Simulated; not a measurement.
**Which is lower?**

The two ends of one reaction step of C2H9AlO, singlet (PBE0-D4/def2-TZVP).

A:

Al1  (-0.435, 0.162, 0.100)
H2  (1.302, -0.427, 1.848)
C3  (0.483, 1.780, -0.474)
O4  (-1.402, 0.319, 1.500)
H5  (1.707, -0.710, 1.282)
C6  (-0.426, -1.512, -0.908)
H7  (-0.049, 2.259, -1.303)
H8  (0.552, 2.513, 0.334)
H9  (1.496, 1.570, -0.832)
H10  (-1.940, -0.395, 1.837)
H11  (-1.203, -1.503, -1.681)
H12  (-0.613, -2.386, -0.278)
H13  (0.526, -1.670, -1.425)
(Å)

B:

Al1  (-0.049, 0.625, 1.067)
H2  (0.937, -0.035, 2.125)
C3  (0.526, 1.756, -0.404)
O4  (-1.727, 0.474, 1.325)
H5  (0.826, -1.618, -0.017)
C6  (0.093, -1.753, -0.817)
H7  (-0.224, 1.795, -1.198)
H8  (0.687, 2.783, -0.060)
H9  (1.470, 1.414, -0.838)
H10  (-2.087, -0.009, 2.067)
H11  (-0.879, -1.337, -0.541)
H12  (-0.026, -2.823, -0.984)
H13  (0.453, -1.273, -1.726)
(Å)

Computed with an electronic-structure code (basis: def2-TZVPP); correlated methods freeze the cores. B3LYP uses VWN-RPA correlation.

(1) Which structure is lower at CCSD(T), and by how much? (Judge from chemistry; the value comes from the calculation.)

No T1 diagnostic of these runs exceeds 0.011.

Results:

(1) The calculation gives: B, by 7.09 kcal/mol (electronic energy, against the other). By their contacts, A is a complex of C₂H₇AlO ([CH3][Al]([CH3])[OH]) + H₂ and B is a complex of CH₅AlO ([CH3][AlH][OH]) + CH₄.

All methods give the same order:

```csv
method,E(B) − E(A) (kcal/mol)
SPW92,-6.41
PBE-D4,-6.14
BLYP-D4,-6.70
r2SCAN-D4,-6.35
B97M-V,-10.19
PBE0-D4,-6.90
B3LYP-D4,-7.36
r2SCAN0-D4,-6.90
BHLYP-D4,-8.49
CAM-B3LYP-D4,-7.85
wB97X-V,-7.48
wB97M-V,-6.76
B2PLYP,-7.23
PBE-QIDH,-6.97
RPA on PBE,-7.50
HF,-11.09
MP2,-6.06
CCSD,-7.76
CCSD(T),-7.09
```

Labels in which every atom is bracketed show which atoms are joined, not bond orders.

For scale, one of the runs: CCSD(T)/def2-TZVPP, 261 basis functions, launched by `dft run in.yaml --threads 4 --pin off --events-out ev --progress --plain --max-ram 9574MiB`. Time: 2.3 min of wall clock on 4 CPU threads of an Arm Neoverse V1; the host was shared. Peak host memory: 6.2 GiB.
